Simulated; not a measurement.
C₅ClMnO₅ (`[O+]#[C][Mn-5]([Cl])([C]#[O+])([C]#[O+])([C]#[O+])[C]#[O+]`), relaxed with RKS PBE0-D4/def2-TZVP from a GFN2-xTB geometry. The force threshold is 0.005 eV/Å; the program also tests the step.

The species carries charge 0 and has multiplicity 1.

Start:

```xyz
12

O    -2.553    1.351   -0.996
C    -1.600    0.843   -0.626
Mn   -0.090    0.046   -0.037
Cl    1.869   -0.985    0.718
C     1.122    0.995   -0.993
O     2.001    1.492   -1.509
C     0.041   -1.283   -1.263
O     0.271   -2.163   -1.938
C     0.263    1.117    1.381
O     0.622    1.683    2.294
C    -0.824   -1.150    1.109
O    -1.121   -1.947    1.858
```

```csv
step,energy (eV),largest force (eV/Å),largest move (Å)
1,-59245.3884,1.008,0.000
2,-59245.5679,0.739,0.096
3 (rejected),-59245.5543,1.653,0.180
4,-59245.6294,0.416,0.090
5,-59245.6421,1.005,0.043
6,-59245.6580,0.040,0.027
7,-59245.6580,0.005,0.002
8,-59245.6580,0.001,0.001
```

End:

```xyz
12

O    -2.412    1.268   -0.943
C    -1.460    0.767   -0.571
Mn    0.051   -0.027    0.020
Cl    2.020   -1.061    0.789
C     1.183    1.022   -1.025
O     1.900    1.638   -1.643
C     0.056   -1.335   -1.307
O     0.091   -2.142   -2.097
C     0.289    1.153    1.442
O     0.465    1.849    2.314
C    -0.839   -1.203    1.159
O    -1.344   -1.930    1.860
```

It took 18 s on 4 threads of an AMD EPYC 7R13 on a shared host and a share of an NVIDIA H100 80 GB, with 1.1 GiB of host memory at the peak.
